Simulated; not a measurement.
Problem. Charge is removed step by step from the 4p (averaged over the sub-levels emptied) level of Pd, starting from [Kr] 4d10. All-electron calculation, Dirac Kohn-Sham, PBEsol, spin-unpolarised, spherical densities, point nucleus. Program: a radial shooting solver on a logarithmic mesh with Libxc functionals. At the starting occupation the eigenvalue is -51.216 eV. Estimate the energy to remove one whole electron from this level, the eigenvalue at the end, and how far E(n) bends from a straight line.

Solution. Delta-SCF 57.220 eV; final eigenvalue -63.760 eV; the deviation from the straight line is -1.573 eV at 0.5 electron removed, the largest on the grid computed. Slater's transition state (half an electron removed) gives 57.087 eV. Integrating minus the eigenvalue over the occupation (Janak's theorem) gives 57.220 eV. The mean slope of the eigenvalue, de/dn, is 12.5 eV per electron.

Time and hardware: 11 timed runs behind this took 0.13 to 0.15 s of wall time each (median 0.13 s), on one thread (processor not recorded).
